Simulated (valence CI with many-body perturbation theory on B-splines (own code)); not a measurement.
# Sg91+ in brief

Calculated by valence CI with perturbative core correlation (CI+MBPT): five valence electrons over a frozen Dirac-Fock core [Ne], radial functions for each j: 9 s, 9 p, 8 d, 6 f, 3 g, 1 h, with the one-electron correlation potential Σ1 (screened to all orders), the two-electron term Σ2, the three-electron term Σ3, Breit, model QED; selected single and double excitations, second order for the rest (own B-spline code, finite nucleus).

The last digits are not significant, and no measured levels were compared; by estimate large intervals hold to a few tenths of a per cent, small ones and those within an open d or f shell to about a per cent. Among the levels kept, up to 630 cm⁻¹ of a level comes from second order outside the variational space, and about a tenth of that is noise between levels of different J, which matters for small intervals.

Levels are named by their leading jj configuration (3d3/2^4 stands for four electrons in 3d with j = 3/2), which in mixed levels can hold well under half, so a name can repeat and another be missing.

Rates and lifetimes use the calculated energies. Strong lines usually hold to 10 to 20 %, long lifetimes can be off by a factor of two.

(1) What is the ground level?

(2) Name the longest-lived excited levels whose lifetime is computed, and their main decay.

(3) How well does LS coupling describe the low levels?

(4) What are the static dipole polarisabilities of the lowest levels?

(5) What is the ionisation energy?

(6) Among levels below 3485.7 eV, which E1 lines absorb most strongly from the ground level?

(7) Where does the other parity begin?

Results:

(1) (3s^2 3p1/2^2 3p3/2) J=3/2, composition 50 % 3s2 3p3 2P° + 28 % 3s2 3p3 2D° + 23 % 3s2 3p3 4S°, g = 1.308.

(2) (3s^2 3p1/2 3p3/2 3d5/2) J=9/2 at 2966.8 eV lives 175 ps, mostly by E2 to (3s^2 3p1/2^2 3d5/2) J=5/2; (3s^2 3p1/2 3p3/2 3d3/2) J=7/2 at 2541.4 eV lives 77.8 ps, mostly by E1 to (3s^2 3p1/2 3p3/2^2) J=5/2.

(3) Among the lowest 20 levels the leading LS term, summed over configurations, holds 48 % on average. For single configurations the figures are 45 % in LS and 89 % in jj coupling. Terms mix most in the J = 7/2 level at 2864.4 eV, where the leading one holds 28 %.

(4) (3s^2 3p1/2^2 3p3/2) J=3/2 0.000365 (tensor 2.0e-05) bohr³, of which the core gives 8.11e-06.

(5) 14191 eV; NIST lists 14200 ± 300 eV (theoretical).

(6) to (3s^2 3p1/2 3p3/2 3d3/2) J=3/2 at 0.4715 nm, f = 0.732; to (3s^2 3p1/2 3p3/2 3d3/2) J=5/2 at 0.4775 nm, f = 0.494; to (3s^2 3p1/2 3p3/2 3d3/2) J=1/2 at 0.4729 nm, f = 0.244.

(7) At (3s^2 3p1/2^2 3d3/2) J=3/2, 367.8 eV.

Cost: the calculation behind this took 2.8 min on one thread of Arm Neoverse V1. The host was shared, so the time is rough.
